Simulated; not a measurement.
The numbers below are computed, except where a source is named.
In+, configuration [Kr] 4d10 5p2 (not the ground configuration).

Code: a radial shooting solver on a logarithmic mesh with Libxc functionals. Model: scalar-relativistic Kohn-Sham, SCAN, spin-polarised, spherical densities, finite nucleus; open shells are filled with parallel spins first (spin-orbit coupling, left out, can overturn this in heavy ions); meta-GGA in the generalised Kohn-Sham scheme; Fermi nuclear charge, rms radius 4.6156 fm.

Energy parts (hartree):
| part | energy |
|---|---|
| total | -5882.04534 |
| kinetic | 6130.88016 |
| electron-nucleus | -14203.59582 |
| Hartree | 2350.89587 |
| exchange-correlation | -160.22556 |

Orbitals (lengths in bohr, moments of r in powers of bohr; <r^-3> diverges for s and p1/2):
1s up: occ. 1; eigenvalue (hartree) -1022.224; <r^4> 3.724e-06; <r> 0.02972; <1/r> 51.85
1s down: occ. 1; eigenvalue (hartree) -1022.222; <r^4> 3.724e-06; <r> 0.02972; <1/r> 51.85
2s up: occ. 1; eigenvalue (hartree) -153.9738; <r^4> 0.0006510; <r> 0.1284; <1/r> 11.83
2s down: occ. 1; eigenvalue (hartree) -153.9738; <r^4> 0.0006510; <r> 0.1284; <1/r> 11.83
2p up: occ. 3; eigenvalue (hartree) -138.1057; <r^4> 0.0004689; <r^-3> 4375; <r> 0.1122; <1/r> 11.38
2p down: occ. 3; eigenvalue (hartree) -138.1049; <r^4> 0.0004689; <r^-3> 4374; <r> 0.1122; <1/r> 11.38
3s up: occ. 1; eigenvalue (hartree) -29.77296; <r^4> 0.02924; <r> 0.3477; <1/r> 4.195
3s down: occ. 1; eigenvalue (hartree) -29.77204; <r^4> 0.02924; <r> 0.3477; <1/r> 4.195
3p up: occ. 3; eigenvalue (hartree) -24.52988; <r^4> 0.03118; <r^-3> 803.4; <r> 0.3466; <1/r> 3.988
3p down: occ. 3; eigenvalue (hartree) -24.52862; <r^4> 0.03118; <r^-3> 803.4; <r> 0.3466; <1/r> 3.988
3d up: occ. 5; eigenvalue (hartree) -16.42467; <r^4> 0.02905; <r^-3> 109.9; <r> 0.3244; <1/r> 3.753
3d down: occ. 5; eigenvalue (hartree) -16.42350; <r^4> 0.02904; <r^-3> 109.9; <r> 0.3244; <1/r> 3.753
4s up: occ. 1; eigenvalue (hartree) -4.91338; <r^4> 0.9969; <r> 0.8499; <1/r> 1.623
4s down: occ. 1; eigenvalue (hartree) -4.91175; <r^4> 0.9968; <r> 0.8504; <1/r> 1.622
4p up: occ. 3; eigenvalue (hartree) -3.34581; <r^4> 1.480; <r^-3> 137.9; <r> 0.9225; <1/r> 1.471
4p down: occ. 3; eigenvalue (hartree) -3.34475; <r^4> 1.465; <r^-3> 137.8; <r> 0.9221; <1/r> 1.470
4d up: occ. 5; eigenvalue (hartree) -1.08835; <r^4> 5.210; <r^-3> 12.39; <r> 1.174; <1/r> 1.142
4d down: occ. 5; eigenvalue (hartree) -1.07823; <r^4> 4.671; <r^-3> 12.62; <r> 1.156; <1/r> 1.154
5p up: occ. 2; eigenvalue (hartree) -0.39075; <r^4> 168.6; <r^-3> 10.01; <r> 3.020; <1/r> 0.4165

The highest occupied level is 5p up at -10.633 eV. The electron density at the nucleus is 1.794e+05 e/bohr^3 (large components only). Summed over all electrons, <r^2> = 46.88 bohr^2, which gives a Langevin (diamagnetic) susceptibility term of -37.1 x 10^-6 cm^3/mol. Spin moment in Bohr magnetons: 2. The density falls to 0.001 e/bohr^3 at r = 4.45 bohr. The spin density at the nucleus is 0.8466 e/bohr^3 (1s -0.0960, 2s 0.0992, 3s 0.1296, 4s 0.7137).

Cost: the run behind this took 0.19 s on one thread (processor not recorded).
